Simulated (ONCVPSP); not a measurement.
## Configuration tests for europium (ONCV)

ONCVPSP 4.0.1 input, shortened (lines: element, Z, core and valence counts, functional; n l f; lmax; l rc ep ncon nbas qcut; lloc lpopt rc5 dvloc0; l nproj debl; icmod fcfact rcfact), PBEsol, scalar-relativistic:

```
  Eu 63.00   10    4  -116133      upf
    1    0    2.00
    2    0    2.00
    2    1    6.00
    3    0    2.00
    3    1    6.00
    3    2   10.00
    4    0    2.00
    4    1    6.00
    4    2   10.00
    4    3    6.00
    5    0    2.00
    5    1    6.00
    5    2    1.00
    6    0    2.00
    2
    0    2.40    0.00    3    8    5.20
    1    2.55    0.00    4    8    6.00
    2    3.50    0.00    4    8    4.40
    4    2    2.20    2.00
    0    2    3.70
    1    1    0.60
    2    2    1.50
    0    0.00    0.00
```

Energies are relative to the spin-unpolarised reference configuration 5s2 5p6 5d1 6s2; without spin polarisation the order of configurations can differ from experiment. Not all tests gave a result: 1 of 4 tests not solved or not reliable.

```tsv
valence configuration	charge	ΔE all-electron (eV)	error AE − PS (meV)
5s2 5p6 5d1 6s1	+1	6.579	-1.8
5s2 5p6 5d1 6s0	+2	18.462	+1.7
5s2 5p6 5d1 6s1 6p1	0	2.827	-44
```

Timing: the ONCVPSP run behind this took 6.6 s of wall time on one thread (processor not recorded).
